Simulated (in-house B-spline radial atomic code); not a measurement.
Whole-atom quantities along the 20-electron series, configuration [Ar] 3d2. Breit and QED terms are first order and not part of the total energy; the density at the nucleus is averaged over the nuclear charge. Computed with an all-electron radial atomic-structure program (B-spline basis): Dirac-Hartree-Fock, average of the configuration, finite nuclei.

For ions that NIST doesn't list, the configuration is carried over from the isoelectronic series.

```tsv
ion	Z	E/Z² (Eh)	Σ<r²> (bohr²)	n(0)/Z³ (bohr⁻³)	Lamb diamagnetic shielding (ppm)	repulsion over attraction	Breit energy (eV)	vacuum polarisation (eV)	Dirac less non-relativistic energy (Eh)
Cf78+	98	-2.6679	0.21178	9.3573	11230.7	0.035957	1067.26	-315.46	-3090.74
Es79+	99	-2.6794	0.20612	9.8628	11443.9	0.035453	1106.87	-336.08	-3246.98
Fm80+	100	-2.6911	0.20065	10.368	11662.2	0.034956	1147.72	-357.98	-3409.98
Md81+	101	-2.7031	0.19535	10.942	11886.6	0.034462	1189.91	-381.51	-3580.56
No82+	102	-2.7153	0.19021	11.555	12117.2	0.033973	1233.48	-406.66	-3758.8
Lr83+	103	-2.7277	0.18525	12.147	12353.4	0.033491	1278.4	-433.29	-3944.56
Rf84+	104	?	?	?	?	?	?	?	?
Db85+	105	-2.7534	0.17576	13.588	12848.1	0.032536	1372.85	-492.86	-4342.55
Sg86+	106	-2.7667	0.17124	14.386	13106.7	0.032064	1422.46	-525.86	-4555.12
Bh87+	107	-2.7803	0.16685	15.241	13373.3	0.031596	1473.74	-561.24	-4777.31
Hs88+	108	-2.7943	0.16259	16.188	13648.9	0.03113	1526.8	-599.36	-5009.86
Mt89+	109	-2.8085	0.15846	17.061	13931.4	0.030671	1581.53	-639.46	-5251.7
Ds90+	110	-2.8231	0.15445	18.042	14224	0.030214	1638.22	-682.74	-5504.92
Rg91+	111	-2.8381	0.15056	19.183	14528.1	0.029758	1697.01	-729.76	-5770.54
Cn92+	112	-2.8535	0.14677	20.352	14842	0.029305	1757.83	-779.94	-6047.82
Fl94+	114	-2.8855	0.13952	22.975	15505.1	0.028407	1886.23	-892.12	-6641.52
Mc95+	115	?	?	?	?	?	?	?	?
Lv96+	116	-2.9195	0.13267	26.06	16220.7	0.027515	2024.48	-1022.58	-7292.28
Ts97+	117	?	?	?	?	?	?	?	?
Og98+	118	-2.9554	0.12617	29.677	16996.1	0.026628	2173.7	-1174.62	-8006.18
```

(1) Fill in the row of Rf84+.

(2) Fill in the row of Mc95+.

(3) Fill in the row of Ts97+.

(4) With what power of Z does the column «Breit energy (eV)» change over this range?

Answers

(1) E/Z² (Eh): -2.7404; Σ<r²> (bohr²): 0.18043; n(0)/Z³ (bohr⁻³): 12.843; Lamb diamagnetic shielding (ppm): 12597.2; repulsion over attraction: 0.033012; Breit energy (eV): 1324.86; vacuum polarisation (eV): -462.06; Dirac less non-relativistic energy (Eh): -4139.16.

(2) E/Z² (Eh): -2.9023; Σ<r²> (bohr²): 0.13605; n(0)/Z³ (bohr⁻³): 24.498; Lamb diamagnetic shielding (ppm): 15856.6; repulsion over attraction: 0.027959; Breit energy (eV): 1954.12; vacuum polarisation (eV): -955.18; Dirac less non-relativistic energy (Eh): -6959.84.

(3) E/Z² (Eh): -2.9372; Σ<r²> (bohr²): 0.12938; n(0)/Z³ (bohr⁻³): 27.799; Lamb diamagnetic shielding (ppm): 16600.5; repulsion over attraction: 0.027071; Breit energy (eV): 2097.65; vacuum polarisation (eV): -1095.69; Dirac less non-relativistic energy (Eh): -7640.95.

(4) A fit of the logarithm of its size against log Z from Z = 98 to 118 has slope 3.82.

Timing: 40 timed runs behind this took 0.03 to 0.66 s of wall time each (median 0.2 s), on one thread (processor not recorded).
